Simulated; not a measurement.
All-electron atom: Og in [Rn] 5f14 6d10 7s1 7p6 7d1 (a chosen configuration; the ground configuration is not known). All-electron calculation, Dirac Kohn-Sham, PBE, spin-unpolarised, spherical densities, point nucleus; open shells fill j = l - 1/2 first. Program: a radial shooting solver on a logarithmic mesh with Libxc functionals.

Radial electron density D(r) = 4 pi r^2 rho(r):

```
   r/bohr * D(r) (the largest magnitude, 248, reaches the edge; | marks zero)
 0.001226 |                             *
 0.001757 |                                     *
 0.002498 |                                             *
 0.003552 |                                                  *
 0.005051 |                                                   *
 0.007182 |                                               *
  0.01021 |                                         *
  0.01464 |                                         *
  0.02081 |                                                 *
  0.02959 |                                                    *
  0.04208 |                                             *
  0.05983 |                                               *
  0.08508 |                                                      *
   0.1219 |                                         *
   0.1734 |                                          *
   0.2465 |                                  *
   0.3506 |                  *
   0.4985 |                  *
   0.7088 |          *
    1.008 |     *
    1.445 |  *
    2.054 |*
    2.921 |*
    4.153 *
    5.905 *
    8.396 *
    12.03 *
    17.11 *
    24.33 *
```

D(r) has 5 maxima, at r = 0.00448, 0.0275, 0.0817, 0.192, 0.442 bohr, and minima at 0.0123, 0.0490, 0.141, 0.377 bohr, inside which lie 2.37, 10.40, 30.21, 63.90 electrons.

Run time: the run behind this took 0.23 s of wall time on one thread (processor not recorded).
